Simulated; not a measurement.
Neutral oganesson, 118 electrons, occupied as [Rn] 5f14 6d10 7s2 7p6 (a chosen configuration; the ground configuration is not known).

All-electron calculation, non-relativistic Kohn-Sham, LB94 model potential, spin-polarised, spherical densities, point nucleus; relativity is left out, which matters for an element this heavy. Program: a radial shooting solver on a logarithmic mesh with Libxc functionals.

Energy parts (eV):
kinetic: 1262406.05
electron-nucleus: -2985359.54
Hartree: 479998.46
(The LB94 potential has no energy functional, so no total or exchange-correlation energy is given.)

Orbitals (lengths in bohr, moments of r in powers of bohr; r(max) is where P^2 peaks):
orbital  occ.  eigenvalue (eV)   <1/r>      <r^2>    r(max)
1s          2        -168741.4   117.5  0.0002183  0.008501
2s          2        -30833.18   28.15   0.003291   0.04568
2p          6        -30079.44   28.22   0.002400   0.03524
3s          2        -8493.230   11.33    0.01911    0.1216
3p          6        -8101.145   11.31    0.01723    0.1134
3d         10        -7364.670   11.30    0.01275   0.08747
4s          2        -2503.713   5.378    0.07900    0.2574
4p          6        -2306.497   5.319    0.07745    0.2526
4d         10        -1934.332   5.206    0.07274    0.2385
4f         14        -1408.354   5.044    0.06067    0.1937
5s          2        -667.5359   2.696     0.2914    0.4975
5p          6        -578.7003   2.621     0.3032    0.5032
5d         10        -415.5994   2.463     0.3306    0.5142
5f         14        -201.6537   2.183     0.3967    0.5325
6s          2        -139.0488   1.302      1.145    0.9646
6p          6        -106.2541   1.218      1.294     1.011
6d         10         -51.5087   1.028      1.779     1.137
7s          2         -19.3476  0.5488      6.022     2.060
7p          6         -11.4428  0.4565      8.676     2.361

The highest occupied level is 7p at -11.443 eV. Summed over all electrons, <r^2> = 105.7 bohr^2, which gives a Langevin (diamagnetic) susceptibility term of -83.7 x 10^-6 cm^3/mol. The density falls to 0.001 e/bohr^3 at r = 4.88 bohr.

Time and hardware: the calculation behind this took 2.9 s (wall time) on one thread (processor not recorded).
